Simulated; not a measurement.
Reactions of Cl3HOZr, SMILES `[OH][Zr]([Cl])([Cl])[Cl]`.

Gas-phase electronic energies from the program, PBE0-D4/def2-TZVP geometries. CCSD(T)/CBS is the MP2 limit (def2-TZVPP, def2-QZVPP) plus CCSD(T) − MP2 in def2-TZVPP, frozen cores. This one scheme is used for every species. Double bonds are as drawn, so ΔE can hold a change between cis and trans. Elements past krypton have def2 core potentials. For Br, Cd, Hf, I, Sn, Ti, Zr outer-core shells are correlated without core-valence functions, which leaves a few kJ/mol of doubt a bond. Scalar relativity is left out up to krypton. Each species was taken in one conformer, which may not be the lowest.

| reaction | CCSD/CBS(def2) (eV) | MP2/CBS(def2) (eV) | CCSD(T)/CBS(def2) (eV) |
| --- | --- | --- | --- |
| `[OH][Zr]([Cl])([Cl])[Cl]` + `[Cl][Ti]([Cl])([Cl])[I]` → `[Cl][Zr]([Cl])([Cl])[I]` + `[OH][Ti]([Cl])([Cl])[Cl]` | -0.03 | 0.21 | 0.06 |
| `[OH][Zr]([Cl])([Cl])[Cl]` + `C#[C][SnH3]` → `C#[C][Zr]([Cl])([Cl])[Cl]` + `[OH][SnH3]` | 1.23 | 1.20 | 1.20 |
| `[OH][Zr]([Cl])([Cl])[Cl]` + CH₄ → `[CH3][Zr]([Cl])([Cl])[Cl]` + H₂O | 1.84 | 1.86 | 1.84 |
| `[OH][Zr]([Cl])([Cl])[Cl]` + `[F][Cd][Cl]` → `[F][Zr]([Cl])([Cl])[Cl]` + `[OH][Cd][Cl]` | -0.02 | -0.08 | -0.05 |
| `[OH][Zr]([Cl])([Cl])[Cl]` + HBr → `[Cl][Zr]([Cl])([Cl])[Br]` + H₂O | -0.23 | -0.34 | -0.26 |
| `[OH][Zr]([Cl])([Cl])[Cl]` + `CC(C)[NH][Hf]([F])([Cl])[Cl]` → `CC(C)[NH][Zr]([Cl])([Cl])[Cl]` + `[OH][Hf]([F])([Cl])[Cl]` | -0.06 | -0.09 | -0.07 |
| `[OH][Zr]([Cl])([Cl])[Cl]` + `Cl[Si](Cl)(Cl)Br` → `[Cl][Zr]([Cl])([Cl])[Br]` + `O[Si](Cl)(Cl)Cl` | -0.44 | -0.45 | -0.45 |
| `[OH][Zr]([Cl])([Cl])[Cl]` + `[NH2][Ti]([OH])([OH])[OH]` → `[NH2][Zr]([OH])([Cl])[Cl]` + `[OH][Ti]([OH])([OH])[Cl]` | 0.02 | -0.02 | 0.01 |
| `[OH][Zr]([Cl])([Cl])[Cl]` + `CNBS` → `C[NH][Zr]([Cl])([Cl])[Cl]` + `OBS` | 0.63 | 0.61 | 0.61 |
| `[OH][Zr]([Cl])([Cl])[Cl]` + `C/N=C(/O)F` → `[OH][Zr]([OH])([Cl])[Cl]` + `C/N=C(/F)Cl` | 0.64 | 0.59 | 0.62 |

Largest T1 diagnostic: 0.024, for `[OH][Ti]([Cl])([Cl])[Cl]`.

Wall-clock times of runs on species here (2 to 16 atoms): PBE0-D4/def2-TZVPP single point (29 runs), 0.2 to 11 s each on 2 to 4 threads, plus one NVIDIA H100 GPU for 3 of the runs; PBE0-D4/def2-TZVP vibrational analysis (28 runs), 0.8 s to 3.8 min each on 2 to 4 threads, plus one NVIDIA H100 GPU for 4 of the runs. They ran on various AMD EPYC, Arm Neoverse and Intel Xeon processors (where recorded). Some hosts and some GPUs were shared, so the times are rough. The program was a development build.
